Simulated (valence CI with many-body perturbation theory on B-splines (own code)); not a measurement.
# Mt CIV: electric-dipole lines

Method: configuration interaction combined with many-body perturbation theory (CI+MBPT): four valence electrons over a frozen Dirac-Fock core [He], a basis of 11 s, 11 p, 9 d, 7 f, 5 g, 2 h, 1 i functions for each j, with the one-electron correlation potential Σ1, the two-electron term Σ2, the three-electron term Σ3, Breit, model QED; selected CI, second order for the rest (own B-spline code, finite nucleus).

The last digits are not significant, and no measured levels were compared; by estimate large intervals hold to a few tenths of a per cent, small ones and those within an open d or f shell to about a per cent. Among the levels kept, up to 280 cm⁻¹ of a level comes from second order outside the variational space, and about a tenth of that is noise between levels of different J, which matters for small intervals.

Lines 101 to 150 of 207 in falling wavelength, among levels below 37146 eV, chosen from the strongest by gf and those to the six lowest levels. Wavelengths and rates use the calculated energies. Electric multipoles are in the length gauge, E1 and E2 with the static RPA response of the core. Weak lines are less certain than strong ones. Lines between different terms over intervals too small for the method are left out, as are lines whose strength nearly cancels. The highest levels of a list are the least certain.

Levels are named by their leading jj configuration (3d3/2^4 stands for four electrons in 3d with j = 3/2), which in mixed levels can hold well under half, so a name can repeat and another be missing. Letters in brackets count levels of one name in rising energy.

```
λ vac (nm)                       Upper                       Lower   A (s⁻¹)  S (a.u.) with core polarisation  S without
    0.1419         (2s^2 2p1/2 3s) J=1          (2s^2 2p3/2^2) J=2  2.28e+09                         9.64e-09   9.63e-09
    0.1401         (2s 2p1/2^2 3s) J=1  (2s 2p1/2 2p3/2^2) J=2 [a]  2.98e+09                         1.21e-08   1.21e-08
    0.1370          (2s^2 2p3/2^2) J=2      (2s 2p1/2^2 2p3/2) J=1  3.84e+12                         2.44e-05   2.44e-05
    0.1367            (2s 2p3/2^3) J=2       (2p1/2^2 2p3/2^2) J=2  3.93e+12                         2.48e-05   2.48e-05
    0.1361            (2s 2p3/2^3) J=1       (2p1/2^2 2p3/2^2) J=0  2.59e+12                         9.66e-06   9.67e-06
    0.1353          (2s^2 2p3/2^2) J=0      (2s 2p1/2^2 2p3/2) J=1  8.14e+12                         9.95e-06   9.96e-06
    0.1347          (2s^2 2p3/2^2) J=2      (2s 2p1/2^2 2p3/2) J=2  4.04e+12                         2.43e-05   2.44e-05
    0.1343            (2s 2p3/2^3) J=1       (2p1/2^2 2p3/2^2) J=2  6.89e+12                         2.47e-05   2.48e-05
    0.1315      (2s 2p1/2^2 3p1/2) J=1          (2s^2 2p3/2^2) J=2  2.46e+08                         8.29e-10   8.29e-10
    0.1221  (2s 2p1/2 2p3/2^2) J=2 [a]      (2s^2 2p1/2 2p3/2) J=2  3.89e+12                         1.75e-05   1.75e-05
    0.1220  (2s 2p1/2 2p3/2^2) J=2 [a]      (2s^2 2p1/2 2p3/2) J=1  2.15e+14                         9.61e-04   9.61e-04
    0.1216      (2s 2p1/2 2p3/2^2) J=3      (2s^2 2p1/2 2p3/2) J=2  2.11e+14                         1.31e-03   1.31e-03
    0.1208       (2p1/2^2 2p3/2^2) J=2      (2s 2p1/2^2 2p3/2) J=1  6.38e+14                         2.78e-03   2.78e-03
    0.1205            (2s 2p3/2^3) J=2          (2s^2 2p3/2^2) J=2  6.56e+14                         2.83e-03   2.84e-03
    0.1205         (2p1/2 2p3/2^3) J=1  (2s 2p1/2 2p3/2^2) J=1 [b]  2.91e+14                         7.53e-04   7.54e-04
    0.1204         (2p1/2 2p3/2^3) J=1  (2s 2p1/2 2p3/2^2) J=1 [a]  9.15e+14                         2.36e-03   2.37e-03
    0.1204         (2p1/2 2p3/2^3) J=1  (2s 2p1/2 2p3/2^2) J=2 [b]  1.83e+14                         4.74e-04   4.74e-04
    0.1204         (2p1/2 2p3/2^3) J=2  (2s 2p1/2 2p3/2^2) J=1 [b]  2.29e+14                         9.86e-04   9.87e-04
    0.1203         (2p1/2 2p3/2^3) J=2  (2s 2p1/2 2p3/2^2) J=1 [a]  2.18e+14                         9.37e-04   9.38e-04
    0.1203         (2p1/2 2p3/2^3) J=2  (2s 2p1/2 2p3/2^2) J=2 [b]  1.21e+15                         5.18e-03   5.18e-03
    0.1200            (2s 2p3/2^3) J=1          (2s^2 2p3/2^2) J=0  4.32e+14                         1.11e-03   1.11e-03
    0.1200         (2p1/2 2p3/2^3) J=1      (2s 2p1/2 2p3/2^2) J=0  2.18e+14                         5.58e-04   5.58e-04
    0.1199      (2s 2p1/2^2 2p3/2) J=1          (2s^2 2p1/2^2) J=0  8.89e+14                         2.27e-03   2.27e-03
    0.1198      (2s 2p1/2 2p3/2^2) J=0      (2s^2 2p1/2 2p3/2) J=1  6.79e+14                         5.75e-04   5.76e-04
    0.1195  (2s 2p1/2 2p3/2^2) J=2 [b]      (2s^2 2p1/2 2p3/2) J=2  1.23e+15                         5.17e-03   5.18e-03
    0.1195       (2p1/2^2 2p3/2^2) J=0      (2s 2p1/2^2 2p3/2) J=1  1.35e+15                         1.14e-03   1.14e-03
    0.1195  (2s 2p1/2 2p3/2^2) J=1 [a]      (2s^2 2p1/2 2p3/2) J=2  9.80e+13                         2.47e-04   2.48e-04
    0.1194  (2s 2p1/2 2p3/2^2) J=1 [b]      (2s^2 2p1/2 2p3/2) J=2  7.13e+14                         1.80e-03   1.80e-03
    0.1194  (2s 2p1/2 2p3/2^2) J=2 [b]      (2s^2 2p1/2 2p3/2) J=1  1.05e+14                         4.42e-04   4.43e-04
    0.1193  (2s 2p1/2 2p3/2^2) J=1 [a]      (2s^2 2p1/2 2p3/2) J=1  1.23e+15                         3.08e-03   3.09e-03
    0.1193  (2s 2p1/2 2p3/2^2) J=1 [b]      (2s^2 2p1/2 2p3/2) J=1  1.20e+13                         3.02e-05   3.02e-05
    0.1190       (2p1/2^2 2p3/2^2) J=2      (2s 2p1/2^2 2p3/2) J=2  6.69e+14                         2.78e-03   2.78e-03
    0.1187            (2s 2p3/2^3) J=1          (2s^2 2p3/2^2) J=2  1.15e+15                         2.84e-03   2.84e-03
    0.1182         (2p1/2 2p3/2^3) J=2      (2s 2p1/2 2p3/2^2) J=3  3.28e+14                         1.34e-03   1.34e-03
    0.1179         (2p1/2 2p3/2^3) J=1  (2s 2p1/2 2p3/2^2) J=2 [a]  3.95e+14                         9.57e-04   9.57e-04
    0.1178         (2p1/2 2p3/2^3) J=2  (2s 2p1/2 2p3/2^2) J=2 [a]  3.62e+12                         1.46e-05   1.46e-05
    0.1128      (2s 2p1/2^2 3p3/2) J=1       (2p1/2^2 2p3/2^2) J=0  2.99e+10                         6.35e-08   6.36e-08
    0.1117      (2s 2p1/2^2 3p3/2) J=1       (2p1/2^2 2p3/2^2) J=2  1.39e+11                         2.86e-07   2.86e-07
    0.1113      (2s^2 2p1/2 3p3/2) J=2  (2s 2p1/2 2p3/2^2) J=1 [b]  1.94e+10                         6.61e-08   6.61e-08
    0.1113      (2s^2 2p1/2 3p3/2) J=1  (2s 2p1/2 2p3/2^2) J=1 [b]  1.34e+10                         2.72e-08   2.73e-08
    0.1112      (2s^2 2p1/2 3p3/2) J=2  (2s 2p1/2 2p3/2^2) J=1 [a]  6.21e+09                         2.11e-08   2.11e-08
    0.1112      (2s^2 2p1/2 3p3/2) J=2  (2s 2p1/2 2p3/2^2) J=2 [b]  2.25e+10                         7.64e-08   7.64e-08
    0.1112      (2s^2 2p1/2 3p3/2) J=1  (2s 2p1/2 2p3/2^2) J=1 [a]  1.34e+10                         2.74e-08   2.74e-08
    0.1108      (2s^2 2p1/2 3p3/2) J=1      (2s 2p1/2 2p3/2^2) J=0  1.54e+10                         3.11e-08   3.11e-08
    0.1094      (2s^2 2p1/2 3p3/2) J=2      (2s 2p1/2 2p3/2^2) J=3  8.59e+10                         2.78e-07   2.78e-07
    0.1091      (2s^2 2p1/2 3p3/2) J=2  (2s 2p1/2 2p3/2^2) J=2 [a]  4.54e+09                         1.45e-08   1.45e-08
    0.1090      (2s^2 2p1/2 3p3/2) J=1  (2s 2p1/2 2p3/2^2) J=2 [a]  9.68e+10                         1.86e-07   1.86e-07
    0.1053      (2s 2p1/2^2 3d3/2) J=2  (2s 2p1/2 2p3/2^2) J=1 [b]  4.69e+09                         1.35e-08   1.35e-08
    0.1053      (2s 2p1/2^2 3d3/2) J=1  (2s 2p1/2 2p3/2^2) J=1 [a]  1.51e+10                         2.60e-08   2.60e-08
    0.1052      (2s 2p1/2^2 3d3/2) J=1  (2s 2p1/2 2p3/2^2) J=2 [b]  4.22e+09                         7.27e-09   7.28e-09
```

The calculation behind this took 2.5 min on one thread of Arm Neoverse V2. The host was shared, so the time is rough.
